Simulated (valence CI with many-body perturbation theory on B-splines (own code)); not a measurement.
Results of a calculation; reference values are marked as such.
## Es⁵⁰⁺: magnetic and hyperfine properties of the levels

Method: valence CI with perturbative core correlation (CI+MBPT): three valence electrons over a frozen Dirac-Fock core [Kr] 4d10, a basis of 8 s, 8 p, 9 d, 9 f, 6 g, 3 h, 2 i functions for each j, with the one-electron correlation potential Σ1 (screened to all orders), the two-electron term Σ2, the three-electron term Σ3, Breit, model QED; selected single and double excitations, second order for the rest (own B-spline code, finite nucleus).

The last digits are not significant, and no measured levels were compared; by estimate large intervals hold to a few tenths of a per cent, small ones and those within an open d or f shell to about a per cent. Core correlation moves these levels by up to 7800 cm⁻¹, and in measured spectra 5 to 20 % of such shifts remained as error; rates that hang on mixing are uncertain with them. Only levels of the ground parity were solved; by the run's estimate the other parity begins above the list, which can be wrong where configurations are misplaced.

A/g_I is the dipole constant over the nuclear g factor μ/I (μ in nuclear magnetons, uniformly magnetised nucleus), B/Q the quadrupole constant per barn. Both hold the static response of the core; the bare values leave it out. Large factors of s and p1/2 electrons are usually good to 5 to 10 %; those of open d and f shells near neutrality can be off by tens of per cent, and small factors of p3/2, d and f electrons come from cancelling terms and can be off by a factor of two or in sign, in half-filled shells by more. B is blank for J = 1/2, where it vanishes, and for nearly pure S terms. Energies count from the lowest level.

Levels are named by their leading jj configuration (3d3/2^4 stands for four electrons in 3d with j = 3/2), which in mixed levels can hold well under half, so a name can repeat and another be missing. Letters in brackets count levels of one name in rising energy.

```tsv
Level	E (cm⁻¹)	g	A/g_I (MHz)	A/g_I bare	B/Q (MHz/b)	B/Q bare
(4f5/2^3) J=9/2	0	0.811	17600	17300	2060	1900
(4f5/2^3) J=3/2	65804	0.797	17800	17400	-1070	-979
(4f5/2^3) J=5/2	108150	0.800	17700	17300	1510	1400
(4f5/2^2 4f7/2) J=11/2 [a]	164200	0.975	13100	13300	5930	5330
(4f5/2^2 4f7/2) J=9/2 [a]	198770	0.991	13100	13400	-5730	-5270
(4f5/2^2 4f7/2) J=13/2	221490	1.002	12800	13200	19100	17300
(4f5/2^2 4f7/2) J=5/2 [a]	223600	0.992	12400	12600	-11700	-10700
(4f5/2^2 4f7/2) J=3/2 [a]	226010	1.269	5730	6970	-6550	-6100
(4f5/2^2 4f7/2) J=7/2 [a]	227030	0.988	13100	13400	-13400	-12300
(4f5/2^2 4f7/2) J=15/2	252690	1.020	12600	13000	32600	29600
(4f5/2^2 4f7/2) J=7/2 [b]	256640	1.061	10500	10900	6150	5490
(4f5/2^2 4f7/2) J=1/2	276640	0.234	37200	35500		
(4f5/2^2 4f7/2) J=5/2 [b]	277020	1.089	10600	11200	12700	11700
(4f5/2^2 4f7/2) J=3/2 [b]	277760	1.043	12100	12600	4390	4090
(4f5/2^2 4f7/2) J=11/2 [b]	279510	1.036	11700	12100	12600	11300
(4f5/2^2 4f7/2) J=9/2 [b]	301890	1.068	10800	11300	13800	12400
(4f5/2 4f7/2^2) J=13/2 [a]	356620	1.044	10800	11100	13700	12400
(4f5/2 4f7/2^2) J=9/2 [a]	390140	1.070	10800	11400	-8830	-7980
(4f5/2 4f7/2^2) J=7/2 [a]	392930	1.180	7620	8500	12400	11200
(4f5/2 4f7/2^2) J=15/2	398230	1.073	10400	11000	24100	21800
(4f5/2 4f7/2^2) J=11/2 [a]	400700	1.089	9540	10100	2500	2090
(4f5/2 4f7/2^2) J=7/2 [b]	406460	1.131	9340	10100	3060	2760
(4f5/2 4f7/2^2) J=3/2 [a]	411310	1.280	3500	4530	-2330	-2040
(4f5/2 4f7/2^2) J=5/2 [a]	431040	1.169	7660	8480	-14000	-12800
(4f5/2 4f7/2^2) J=9/2 [b]	434100	1.092	9110	9590	9260	8380
(4f5/2 4f7/2^2) J=1/2	448150	0.413	29700	28200		
(4f5/2 4f7/2^2) J=11/2 [b]	448510	1.087	10400	11100	3920	3520
(4f5/2 4f7/2^2) J=13/2 [b]	454910	1.050	11200	11700	16800	15300
(4f5/2 4f7/2^2) J=17/2	462850	1.051	11000	11400	44700	40700
(4f5/2 4f7/2^2) J=3/2 [b]	467150	1.000	12600	12900	11600	10400
(4f5/2 4f7/2^2) J=5/2 [b]	479610	0.977	14000	14300	-939	-746
(4f5/2 4f7/2^2) J=7/2 [c]	503620	1.136	6290	6720	32200	29300
(4f5/2 4f7/2^2) J=9/2 [c]	519470	1.077	10900	11500	7070	6520
(4f5/2 4f7/2^2) J=7/2 [d]	540960	1.058	11900	12500	8510	7760
(4f7/2^3) J=15/2	563600	1.092	9000	9460	20900	18900
(4f7/2^3) J=9/2	593410	1.110	8880	9460	-7810	-7010
(4f5/2 4f7/2^2) J=5/2 [c]	607040	1.037	13000	13600	25000	22700
(4f7/2^3) J=11/2	615940	1.117	8690	9280	3910	3570
(4f7/2^3) J=3/2	618420	1.100	8830	9320	-13900	-12600
(4f7/2^3) J=5/2	708060	0.967	11900	11900	27100	24600
```

Time and hardware: the run behind this needed 1.7 min (wall time) on one thread of Arm Neoverse V1. The host was shared, so the time is rough.
